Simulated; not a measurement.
The gradient vanishes at this geometry of F2H2O2Si.

```xyz
7

O     -0.8926     1.0545    -0.4113
Si    -0.2085    -0.3404     0.0340
O      1.3780    -0.2620     0.3322
F     -0.5248    -1.3459    -1.1363
F     -0.8495    -0.8977     1.3603
H     -0.8712     1.7940     0.1970
H      1.9685    -0.0025    -0.3758
```
Charge 0, spin multiplicity 1.

### Question
Minimum or saddle, according to PBE0/def2-TZVP, restricted?

### Answer
Minimum. Modes (cm⁻¹): 184, 192, 274, 330, 360, 378 (the lowest ones).
